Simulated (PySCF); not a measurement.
Geometry (Å), atoms numbered from 1 in this order:
```xyz
15

Hf   -0.0413    0.2026   -1.4390
C     0.4405   -0.7768    0.8259
C     1.2045   -1.9766    0.8933
N     1.8242   -2.9537    0.9587
C    -0.9792   -0.6947    0.7186
C    -1.3224    0.6707    0.6672
C    -0.1276    1.4367    0.7484
C     0.9623    0.5503    0.8487
H    -1.6583   -1.5439    0.6741
H    -2.3303    1.0717    0.5647
H    -0.0647    2.5239    0.7191
H     2.0165    0.8115    0.9192
Cl    2.1796    0.2050   -2.1938
Cl   -1.0684    2.0587   -2.4383
Cl   -1.0681   -1.6616   -2.4230
```

[PySCF 2.14.0 with density-fitted response routines: structure optimised with PBE0-D3(BJ)/def2-SVP; B3LYP/pcSseg-1 (def2-TZVP on Hf) with gauge-including orbitals; one computed conformer; scalar relativity only through the core potential; averaged over atoms made equivalent by symmetry, fast rotation or ring inversion; in vacuum]

References, each an isolated molecule treated in the same way: TMS for $^{13}$C and $^{1}$H; $^{15}$N against NH3; $^{35}$Cl vs HCl.

```json
{"atoms": "C6/C7", "nucleus": "$^{13}$C", "count": "2", "δ (ppm)": "?"}
{"atoms": "C5/C8", "nucleus": "$^{13}$C", "count": "2", "δ (ppm)": "126.5"}
{"atoms": "N4", "nucleus": "$^{15}$N", "count": "1", "δ (ppm)": "334.5"}
{"atoms": "C3", "nucleus": "$^{13}$C", "count": "1", "δ (ppm)": "116.6"}
{"atoms": "Cl13/Cl14/Cl15", "nucleus": "$^{35}$Cl", "count": "3", "δ (ppm)": "418"}
{"atoms": "C2", "nucleus": "$^{13}$C", "count": "1", "δ (ppm)": "?"}
{"atoms": "H9/H12", "nucleus": "$^{1}$H", "count": "2", "δ (ppm)": "6.90"}
{"atoms": "H10/H11", "nucleus": "$^{1}$H", "count": "2", "δ (ppm)": "6.47"}
```

Estimate the values marked ?.

## Answers


- C6/C7: 120.3 ppm, carbon bonded to 2 C, Hf, H
- C2: 102.2 ppm, carbon bonded to 3 C, Hf

Hf is described by an effective core potential, so it has no shielding of its own here; spin–orbit effects on the atoms bonded to it, which can be large, are absent, and the values of these neighbours are rough. Shifts are as computed, not scaled to solution data. Of 1211 compounds with measured shifts, 218 miss one by over three times the rms of a fit or turn the order of signals round; such compounds aren't used in these exercises. The averaged Cl atoms aren't alike in the static structure (σ from 498 to 521 ppm); the average presumes fast exchange among these sites. Experimental scales use liquid or dissolved standards, which lie at an offset from isolated NH3 (liquid NH3: subtract about 20 ppm). Unscaled 15N shifts of sp2 nitrogen come out 20 to 40 ppm too high even then.

Run time: the B3LYP/pcSseg-1 Hf:def2-TZVP NMR shielding run behind this (15 atoms in its input) took 91 s of wall time on one thread of AMD EPYC, with a peak memory of 1.5 GiB. The host was shared with other jobs.
